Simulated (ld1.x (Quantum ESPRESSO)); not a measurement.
radon (Rn): variants of one TM potential

Base potential:

- Element: Rn
- Generator: ld1.x (Quantum ESPRESSO) 7.5
- Type: norm-conserving Troullier–Martins (Kleinman–Bylander form)
- Functional: PW91
- Relativity: fully relativistic
- Frozen core: [Kr] 4d10 4f14 5s2
- Valence charge: 24
- Reference configuration: 5p6 5d10 6s2 6p6
- Partial waves: 5p (bound): rc 1.40 bohr; 5d (bound): rc 1.80 bohr; 6s (bound): rc 1.40 bohr
- Local potential: the s channel
- Core correction: none

Open shells are filled in proportion to 2j + 1 (rel_dist='average').

Occupied shells without a wave of their own: 6p. They enter only through the test configuration that unscreens the potential.

Cutoffs, loose and tight: the cutoffs (Ry, on a coarse ladder) from which the occupation-weighted sum of valence levels, in a spherical-Bessel basis at the reference potential, stays within 10 and 1 mRy of its value at 400 Ry. They do not see the model core or the augmentation charge, which bear on the density cutoff. Test errors are all-electron minus pseudo excitation energies from the reference, over the configurations 5p6 5d10 6s2 6p5; 5p6 5d10 6s2 6p4; 5p6 5d10 6s2 6p3; 5p6 5d9 6s2 6p6; 5p5 5d10 6s2 6p6; 5p6 5d10 6s2 6p5.5; 5p6 5d10 6s2 6p2. A dash means not determined; rows that change the core or the reference have their own tests.

| change | outcome | cutoff, loose | cutoff, tight | bound ghosts | largest test error (meV) |
| --- | --- | --- | --- | --- | --- |
| base | generated, misses its reference levels by 3.85 eV | 100 Ry | 180 Ry | none | +18862 |
| wave 5d (bound): rc 1.80 bohr becomes 5d (bound): rc 1.50 bohr | generated, misses its reference levels by 3.85 eV | 100 Ry | 180 Ry | none | +18862 |
| wave 5d (bound): rc 1.80 bohr becomes 5d (bound): rc 1.76 bohr | generated, misses its reference levels by 3.85 eV | 100 Ry | 180 Ry | none | +18862 |
| wave 5d (bound): rc 1.80 bohr becomes 5d (bound): rc 1.90 bohr | generated, misses its reference levels by 3.85 eV | 100 Ry | 180 Ry | none | +18862 |
| wave 5d (bound): rc 1.80 bohr becomes 5d (bound): rc 2.20 bohr | generated, misses its reference levels by 3.85 eV | 90 Ry | 180 Ry | none | +18861 |
| wave 5d (bound): rc 1.80 bohr becomes 5d (bound): rc 2.66 bohr | generated, misses its reference levels by 3.85 eV | 90 Ry | 180 Ry | none | +18858 |

(1) What comes out with this change to the base: wave 5d (bound): rc 1.80 bohr becomes 5d (bound): rc 1.22 bohr?

Results:

(1) outcome: generated, misses its reference levels by 3.85 eV; cutoff, loose: 110 Ry; cutoff, tight: 180 Ry; bound ghosts: none; largest test error (meV): +18862.

Reading the sweep of the d radius (base included, trends over the rows without a ghost): The loose cutoff stays near 100 Ry. The median size of the test errors (rows with all tests solved) stays near 3017.4 meV.

Run times: 7 timed runs behind this needed 7 to 12 s of wall time each (median 7.2 s), on one thread (processor not recorded).
